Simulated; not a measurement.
The dysprosium ion Dy47+, configuration [Ne] 3s1 3p6 3d1 4s1 (not the ground configuration). Method: scalar-relativistic Kohn-Sham, PBE, spin-polarised, spherical densities, finite nucleus; open shells are filled with parallel spins first (spin-orbit coupling, left out, can overturn this in heavy ions); Fermi nuclear charge, rms radius 5.2218 fm; computed with a radial shooting solver on a logarithmic mesh with Libxc functionals.

Radial electron density D(r) = 4 pi r^2 rho(r):

r (bohr),D(r) (e/bohr),spin D(r)
0.0007593,2.959,0.0570
0.0009653,4.388,0.0842
0.001217,6.375,0.122
0.001547,9.294,0.177
0.001952,13.23,0.250
0.002481,18.78,0.351
0.003129,25.88,0.477
0.003977,35.22,0.636
0.005016,46.10,0.808
0.006377,58.67,0.980
0.008042,70.85,1.10
0.01022,81.41,1.11
0.01289,87.35,0.951
0.01639,87.60,0.603
0.02067,83.19,0.200
0.02628,78.62,0.0200
0.03314,80.72,0.467
0.04212,92.59,1.73
0.05312,106.4,3.20
0.06753,107.2,3.82
0.08517,86.77,3.38
0.1083,57.83,4.09
0.1376,45.78,8.21
0.1736,49.77,12.2
0.2207,44.64,10.5
0.2783,25.51,5.86
0.3538,10.23,4.32
0.4461,4.572,3.68
0.5672,1.549,1.50
0.7153,0.2399,0.239
0.9093,0.01083,0.0108
1.147,0.0001352,0.000135

D(r) has 3 maxima, at r = 0.0147, 0.0609, 0.184 bohr, and minima at 0.0280, 0.139 bohr, inside which lie 1.94, 10.67 electrons.

Run time: the calculation behind this needed 0.19 s of wall time on one thread (processor not recorded).
